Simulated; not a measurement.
Reactions of CH7GeNO, SMILES `N[CH2][GeH2][OH]`.

Computed with an electronic-structure code on PBE0-D4/def2-TZVP structures; ΔE is electronic, products minus reactants. CCSD(T)/CBS is the MP2 limit (def2-TZVPP, def2-QZVPP) plus CCSD(T) − MP2 in def2-TZVPP, frozen cores. This one scheme is used for every species. No spin–orbit coupling; open shells (•) take unrestricted orbitals. For Ge outer-core shells are correlated without core-valence functions, which leaves a few kJ/mol of doubt a bond. Scalar relativity is left out up to krypton. One conformer a species, not always the lowest.

**Question.** Order these by ΔE at CCSD(T)/CBS, lowest first. (Estimate.)
A. `N[CH2][GeH2][OH]` + NH₃ → `N[CH2][GeH2][NH2]` + H₂O
B. `N[CH2][GeH2][OH]` + `[NH2][AlH2]` → `NC[NH][AlH2]` + `[OH][GeH3]`
C. `N[CH2][GeH2][OH]` → `[CH2]N`• + `[OH][GeH2]`•
D. `N[CH2][GeH2][OH]` → CH₃NH₂ + `[OH][GeH]`

**Answer.** A (+6.0 kcal/mol), B (+10.6 kcal/mol), D (+20.3 kcal/mol), C (+74.0 kcal/mol).

Largest T1 diagnostic: 0.016, for `[CH2]N`•.

Wall times of runs on species here: PBE0-D4/def2-TZVP vibrational analysis (10 runs), 0.8 s to 3.2 min each. They ran on 2 to 4 threads of various AMD EPYC, Arm Neoverse and Intel Xeon processors (where recorded). Some shared hosts; development build.
